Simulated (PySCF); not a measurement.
C$_{4}$H$_{10}$S, charge +1, doublet, at a GFN2-xTB geometry (a state made from the parent by changing its charge; the spin is typed, not shown lowest).

The PySCF input:
```python
from pyscf import gto, scf, dft, solvent

mol = gto.M(
    atom='''
C     2.589483   -0.144146   -0.245770
C     1.216927    0.470390   -0.393278
S     0.005047   -0.255395    0.723483
C    -1.529432    0.533303    0.189243
C    -2.291265   -0.399605   -0.749945
H     2.981535   -0.009846    0.760212
H     3.276023    0.334424   -0.940267
H     2.574349   -1.210061   -0.462424
H     1.244203    1.545807   -0.185752
H     0.832328    0.347584   -1.411434
H    -1.307998    1.487774   -0.285081
H    -2.116359    0.695019    1.094990
H    -2.487411   -1.361995   -0.283695
H    -1.743140   -0.561051   -1.675015
H    -3.248569    0.059004   -0.988757
''',
    basis='6-31g',
    charge=1,
    spin=1,
    verbose=4,
)

mf = dft.UKS(mol)
mf.xc = 'b3lyp'
mf = mf.PCM()
mf.with_solvent.method = 'IEF-PCM'
mf.with_solvent.eps = 78.3553
mf.kernel()
mf.analyze()
```

Task: What total energy does PySCF with B3LYP/6-31G, IEF-PCM(water) give?

Result: -556.355080 Ha

Task: What is the computed <S^2> (B3LYP/6-31G, IEF-PCM(water))?

Result: 0.752

Task: Predict the number of basis functions from B3LYP/6-31G, IEF-PCM(water).

Result: 69

Task: Estimate the nuclear repulsion energy that B3LYP/6-31G, IEF-PCM(water) returns for this input.

Result: 236.1332 Eh

These values belong to the state on which the SCF converged, which isn't shown to be the lowest.
